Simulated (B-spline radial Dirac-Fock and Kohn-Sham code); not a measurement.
## No⁸¹⁺: scattering cross sections and density moments

System: nobelium as No⁸¹⁺ in the configuration [Ar] 3d3.

The computed values come from a radial B-spline solver: Dirac-Fock orbitals of the configuration average with a finite nucleus.

- Sum of ⟨r⟩: 1.712 bohr
- Sum of ⟨r²⟩: 0.2064 bohr²
- Sum of ⟨1/r⟩: 692.47 per bohr
- Langevin diamagnetic susceptibility: -0.163 × 10⁻⁶ cm³/mol
- Lamb shielding (α²/3)Σ⟨1/r⟩: 12290 ppm

Coherent scattering is the Thomson cross section weighted by f₀², without anomalous dispersion; incoherent scattering is Klein-Nishina weighted by S. The Lamb formula is the non-relativistic shielding expression. Electron correlation is left out. A dash stands where the photon energy is too low for the impulse approximation behind that column.

```tsv
hν (keV)	coherent (b)	incoherent (b)	incoherent per electron (b)
1	293.2	–	–
2	292.8	–	–
17.4793	255.9	–	–
20	246.1	–	–
30	203.8	–	–
50	132.2	–	–
200	20.79	6.179	0.294
500	4.458	5.388	0.257
```

Incoherent scattering overtakes coherent scattering between 200 and 500 keV.
